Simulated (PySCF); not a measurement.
Predicted microwave data (PBE0-D3(BJ)/def2-SVP geometry optimisation, gas phase (PySCF)) for one isomer of C4H10Si:

- Rotational constants: A = 7504, B = 2856, C = 2428 MHz
- Dipole components: |μa| = 0.44 D, |μb| = 0.00 D, |μc| = 0.51 D
- Inertial defect: -36.11 u·Å²
- κ: -0.83

Question: Which structure is it? (One computed conformer of each.)
A. `[CH2:1]=[CH:2][CH2:3][CH2:4][SiH3:5]` with C1–C2–C3–C4 118°, C2–C3–C4–Si5 180°
B. `[CH2:1]1[CH2:2][CH2:3][SiH2:4][CH2:5]1` with C5–C1–C2–C3 -50°, C1–C2–C3–Si4 37°, C2–C3–Si4–C5 -13°, C3–Si4–C5–C1 -13°
C. `[CH3:1][SiH:2]1[CH2:3][CH2:4][CH2:5]1` with C1–Si2–C3–C4 -138°, Si2–C3–C4–C5 23°, C3–C4–C5–Si2 -23°, C1–Si2–C5–C4 138°
D. `[CH2:1]=[C:2]([CH3:3])[SiH2:4][CH3:5]` with C1–C2–Si4–C5 -123°

Answer: C. It is C[SiH]1CCC1, an asymmetric top, point group Cs. The candidates at the same level (rigid rotor, commonest isotopes):

| SMILES | A (MHz) | B (MHz) | C (MHz) | μa (D) | μb (D) | μc (D) | Δ (u·Å²) | point group | rotor |
| --- | --- | --- | --- | --- | --- | --- | --- | --- | --- |
| C1CC[SiH2]C1 | 5469 | 4116 | 2649 | 0.70 | 0.00 | 0.00 | -24.42 | C2 | asymmetric top |
| C[SiH]1CCC1 | 7504 | 2856 | 2428 | 0.44 | 0.00 | 0.51 | -36.11 | Cs | asymmetric top |
| C=C(C)[SiH2]C | 5813 | 2527 | 2058 | 0.04 | 0.75 | 0.45 | -41.38 | C1 | asymmetric top |
| C=CCC[SiH3] | 15635 | 1381 | 1364 | 0.43 | 0.35 | 0.01 | -27.86 | C1 | near-prolate asymmetric top |

`C=CCC[SiH3]` has A 108 % too high; `C=C(C)[SiH2]C` has A 23 % too low; `C1CC[SiH2]C1` has B 44 % too high. In the right answer the mirror of this Cs structure is the ac plane, so μb vanishes by symmetry. No structure here is proved a minimum.

Run times: 4 timed runs behind this (PBE0-D3(BJ)/def2-SVP geometry optimisation; inputs of 15 atoms) took 26 to 73 s of wall time each, on one thread of Arm Neoverse V1 or Arm Neoverse V2 (where recorded). Some hosts were shared, so the times are rough.
